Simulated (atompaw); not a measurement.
## In: PAW (atompaw) pseudisation with LDA (PW92), scalar-relativistic reference atom.

indium (In), PAW, made with atompaw 4.2.0.5 (LDA (PW92), scalar-relativistic). Core [Kr], reference 4d10 5s2 5p1. Waves: 5s (bound): rc 2.10 bohr; 5s channel at 4.7 Ry: rc 2.10 bohr; 5p (bound): rc 2.10 bohr; 5p channel at 1.55 Ry: rc 2.10 bohr; 4d (bound): rc 2.10 bohr; 4d channel at -0.55 Ry: rc 1.65 bohr. Local part: ultrasoft scheme with l = 3 at 0.5 Ry, radius 1.95 bohr. Core correction: smooth core density matched at 1.25 bohr. Augmentation charge: besselshape compensation charge, radius 1.85 bohr; PAW radius 2.10 bohr; waves and projectors: modrrkj vanderbiltortho.

All-electron outer shells of the reference configuration (LDA (PW92), scalar-relativistic, ld1.x):

```tsv
shell	level (eV)	outermost node (bohr)	outermost maximum (bohr)
4s	-119.47	0.41	0.77
4p	-78.05	0.42	0.82
4d	-18.72	0.40	0.94
5s	-8.48	1.02	2.13
5p	-2.70	1.14	2.85
```

Q: Does the generator finish with these settings?

A: No. atompaw 4.2.0.5 stopped with "atompaw: The overlap operator has at least one negative eigenvalue!": the overlap operator built from these waves and projectors is not positive definite.

Timing: the atompaw run behind this lasted 2.6 s of wall time on one thread (processor not recorded).
